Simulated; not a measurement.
Cf2+, 96 electrons, occupied as [Rn] 5f10. Calculated with a radial shooting solver on a logarithmic mesh with Libxc functionals: scalar-relativistic Kohn-Sham, r2SCAN, spin-polarised, spherical densities, finite nucleus; open shells are filled with parallel spins first (spin-orbit coupling, left out, can overturn this in heavy ions); meta-GGA in the generalised Kohn-Sham scheme; Fermi nuclear charge, rms radius 5.84 fm (estimated from 0.836 A^(1/3) + 0.57 fm).

Radial electron density D(r) = 4 pi r^2 rho(r):

```
   r/bohr * D(r) (the largest magnitude, 195, reaches the edge; | marks zero)
 0.001233 |          *
 0.001424 |            *
 0.001658 |               *
 0.001915 |                 *
 0.002211 |                    *
 0.002575 |                       *
 0.002973 |                          *
 0.003461 |                             *
 0.003998 |                                *
 0.004617 |                                   *
 0.005375 |                                     *
 0.006207 |                                       *
 0.007168 |                                        *
 0.008345 |                                        *
 0.009638 |                                       *
  0.01113 |                                     *
  0.01296 |                                   *
  0.01496 |                                   *
  0.01728 |                                   *
  0.02012 |                                     *
  0.02324 |                                         *
  0.02683 |                                              *
  0.03124 |                                                   *
  0.03608 |                                                      *
  0.04167 |                                                      *
  0.04851 |                                                   *
  0.05602 |                                              *
  0.06521 |                                           *
  0.07531 |                                            *
  0.08698 |                                                *
   0.1013 |                                                    *
   0.1169 |                                                    *
   0.1351 |                                               *
   0.1572 |                                      *
   0.1816 |                                 *
   0.2097 |                                  *
   0.2441 |                                      *
   0.2819 |                                      *
   0.3256 |                                *
   0.3791 |                       *
   0.4378 |                *
   0.5056 |             *
   0.5886 |             *
   0.6797 |            *
    0.785 |          *
   0.9139 |       *
    1.055 |     *
    1.229 |    *
    1.419 |   *
    1.639 |  *
    1.908 | *
    2.203 |*
    2.544 *
    2.962 *
    3.421 *
    3.951 *
    4.599 *
    5.312 *
```

D(r) has 4 maxima, at r = 0.00752, 0.0385, 0.109, 0.264 bohr, and minima at 0.0156, 0.0679, 0.189 bohr, inside which lie 1.82, 10.71, 30.11 electrons.

The run behind this took 0.66 s of wall time on one thread (processor not recorded).
